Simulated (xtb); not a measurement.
xtb input (GFN1-xTB):

```bash
xtb mol.xyz --gfn 1 --opt tight --chrg 0 --uhf 0
```
mol.xyz:
```
4

Li     1.28259061     0.02236053    -0.00513137
Cl    -0.03105679     1.77987029    -0.00668596
Li    -1.28259061    -0.02236053     0.00513137
Cl     0.03105679    -1.77987029     0.00668596
```

End of the output:

```
         :::::::::::::::::::::::::::::::::::::::::::::::::::::
         ::                     SUMMARY                     ::
         :::::::::::::::::::::::::::::::::::::::::::::::::::::
         :: total energy              -9.378398963188 Eh    ::
         :: gradient norm              0.000000690370 Eh/a0 ::
         :: HOMO-LUMO gap              5.168664961394 eV    ::
         ::.................................................::
         :: SCC energy                -9.396184759899 Eh    ::
         :: -> electrostatic           0.013126569441 Eh    ::
         :: repulsion energy           0.019167697034 Eh    ::
         :: dispersion energy         -0.001381900323 Eh    ::
         :: halogen bond corr.         0.000000000000 Eh    ::
         :: add. restraining           0.000000000000 Eh    ::
         :: total charge               0.000000000000 e     ::
         :::::::::::::::::::::::::::::::::::::::::::::::::::::

           -------------------------------------------------
          |                Property Printout                |
           -------------------------------------------------

    * Orbital Energies and Occupations

         #    Occupation            Energy/Eh            Energy/eV
      -------------------------------------------------------------
         1        2.0000           -0.9038218             -24.5942
         2        2.0000           -0.9012123             -24.5232
         3        2.0000           -0.4910937             -13.3633
         4        2.0000           -0.4908441             -13.3565
         5        2.0000           -0.4839024             -13.1677
         6        2.0000           -0.4838451             -13.1661
         7        2.0000           -0.4688972             -12.7593
         8        2.0000           -0.4626055             -12.5881 (HOMO)
         9                         -0.2726605              -7.4195 (LUMO)
        10                         -0.2436104              -6.6290
        11                         -0.2267029              -6.1689
        12                         -0.0524316              -1.4267
        13                         -0.0386398              -1.0514
        14                         -0.0386242              -1.0510
        15                         -0.0277223              -0.7544
        16                         -0.0276951              -0.7536
        17                         -0.0266308              -0.7247
        18                         -0.0262028              -0.7130
        19                         -0.0256865              -0.6990
       ...                                ...                  ...
        26                          3.8040511             103.5135
      -------------------------------------------------------------
                  HL-Gap            0.1899449 Eh            5.1687 eV
             Fermi-level           -0.3676330 Eh          -10.0038 eV

  Mulliken/CM5 charges         n(s)   n(p)   n(d)
     1Li    0.43390  0.56694   0.129  0.438  0.000
     2Cl   -0.43390 -0.56694   1.888  5.547 -0.001
     3Li    0.43390  0.56694   0.129  0.438  0.000
     4Cl   -0.43390 -0.56694   1.888  5.547 -0.001

Wiberg/Mayer (AO) data.
largest (>0.10) Wiberg bond orders for each atom

 ---------------------------------------------------------------------------
     #   Z sym  total        # sym  WBO       # sym  WBO       # sym  WBO
Note: The following floating-point exceptions are signalling: IEEE_UNDERFLOW_FLAG IEEE_DENORMAL
normal termination of xtb
 ---------------------------------------------------------------------------
     1   3 Li   1.055 --     2 Cl   0.498     4 Cl   0.498
     2  17 Cl   1.034 --     1 Li   0.498     3 Li   0.498
     3   3 Li   1.055 --     4 Cl   0.498     2 Cl   0.498
     4  17 Cl   1.034 --     3 Li   0.498     1 Li   0.498
 ---------------------------------------------------------------------------

Topologies differ in total number of bonds
Writing topology from bond orders to xtbtopo.mol

 dipole moment from electron density (au)
     X       Y       Z
   0.0000  -0.0000   0.0000  total (Debye):    0.000

           -------------------------------------------------
          |                Geometry Summary                 |
           -------------------------------------------------

      molecular mass/u    :       84.7859484
   center of mass at/Å    :       -0.0000000       0.0000000      -0.0000000
  moments of inertia/u·Å² :        0.2157956E+02   0.2134490E+03   0.2350286E+03
rotational constants/cm⁻¹ :        0.7811851E+00   0.7897731E-01   0.7172587E-01

 * 5 selected distances

     #   Z          #   Z                                           value/Å
     1   3 Li       2  17 Cl                                      2.1365933
     1   3 Li       3   3 Li                                      2.4937645 (max)
     2  17 Cl       3   3 Li                                      2.1365933
     1   3 Li       4  17 Cl                                      2.1365933
     3   3 Li       4  17 Cl                                      2.1365933 (min)

 * 2 distinct bonds (by element types)

   Z      Z             #   av. dist./Å        max./Å        min./Å
   3 Li   3 Li          1     2.4937645     2.4937645     2.4937645
   3 Li  17 Cl          4     2.1365933     2.1365933     2.1365933

optimized geometry written to: xtbopt.xyz

           -------------------------------------------------
          | TOTAL ENERGY               -9.378398963188 Eh   |
          | GRADIENT NORM               0.000000690370 Eh/α |
          | HOMO-LUMO GAP               5.168664961394 eV   |
           -------------------------------------------------

------------------------------------------------------------------------
------------------------------------------------------------------------
 total:
 SCF:
 ANC optimizer:
```
